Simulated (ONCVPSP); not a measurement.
Scattering properties, ONCV potential for Gd (Z = 64)

ONCVPSP 4.0.1 input, shortened (lines: element, Z, core and valence counts, functional; n l f; lmax; l rc ep ncon nbas qcut; lloc lpopt rc5 dvloc0; l nproj debl; icmod fcfact rcfact), BLYP, scalar-relativistic:

```
  Gd 64.00    9    3  -106131      upf
    1    0    2.00
    2    0    2.00
    2    1    6.00
    3    0    2.00
    3    1    6.00
    3    2   10.00
    4    0    2.00
    4    1    6.00
    4    2   10.00
    4    3    7.00
    5    0    2.00
    5    1    6.00
    3
    0    2.00    0.00    3    6    4.70
    1    1.80    0.00    4    7    4.30
    2    1.70    0.20    4    9    6.10
    3    1.25    0.00    3    8   12.70
    4    5    0.95    0.00
    0    2    1.00
    1    2    1.10
    2    2    2.10
    3    2    4.00
    0    0.00    0.00
```

In the s channel the program set the typed energies aside and used -2.738, 0.050 Ha. In the p channel the program set the typed energies aside and used -1.898, 0.250 Ha. In the d channel the program set the typed energies aside and used 0.050, 2.150 Ha.

The phase is arctan(r·R′/R) of the radial function R(r), unwrapped; energies in Ha, scanned from -4 to 5 Ha. A pole is an energy at which the radial function vanishes at the test radius. The pseudo phase is shifted by a multiple of π to meet the all-electron one at the reference energy, and phase errors are pseudo minus all-electron; the curves can meet again beyond the range given. Levels narrower than the energy grid can be missing from the lists of poles.

| channel | radius (bohr) | reference energy (Ha) | poles, all-electron | poles, pseudo | unbroken range about the reference energy with phases within 0.05 rad | phase error 1 Ha above the reference energy (rad) |
| --- | --- | --- | --- | --- | --- | --- |
| s | 2.03 | -2.74 | -2.34, 4.24 | -2.34, 3.90 | below 4.8 | -0.000 |
| p | 1.83 | -1.90 | -0.69 | -0.69, 1.32 | below 1.2 | -0.000 |
| d | 1.73 | 0.05 | 1.90 | 1.90 | below 4.8 | -0.000 |
| f | 1.27 | -1.23 | -0.47 | -0.46 | the whole range | +0.000 |

Note: ghosts flagged at negative energy: s at -179.1 eV; GHOST(+) flagged for p at 35.4 eV. A true bound ghost makes a file unfit for plane-wave use.

Phases in the f channel:

```csv
E (Ha),all-electron,pseudo
-3.98,1.104,1.105
-3.74,1.071,1.071
-3.50,1.029,1.030
-3.26,0.976,0.977
-3.02,0.906,0.907
-2.78,0.809,0.810
-2.54,0.668,0.669
-2.30,0.453,0.454
-2.06,0.119,0.120
-1.82,-0.331,-0.331
-1.58,-0.767,-0.767
-1.34,-1.080,-1.080
-1.10,-1.283,-1.283
-0.86,-1.420,-1.420
-0.62,-1.519,-1.519
-0.38,-1.596,-1.596
-0.14,-1.659,-1.659
0.10,-1.715,-1.715
0.34,-1.766,-1.766
0.58,-1.816,-1.816
0.82,-1.867,-1.867
1.06,-1.921,-1.921
1.30,-1.980,-1.980
1.54,-2.048,-2.048
1.78,-2.128,-2.127
2.02,-2.224,-2.224
2.26,-2.343,-2.343
2.50,-2.493,-2.493
2.74,-2.681,-2.681
2.98,-2.907,-2.908
3.22,-3.160,-3.160
3.46,-3.412,-3.411
3.70,-3.637,-3.635
3.94,-3.822,-3.820
4.18,-3.969,-3.966
4.42,-4.084,-4.081
4.66,-4.175,-4.171
4.90,-4.247,-4.244
```

Run time: the ONCVPSP run behind this needed 4.9 s on one thread (processor not recorded).
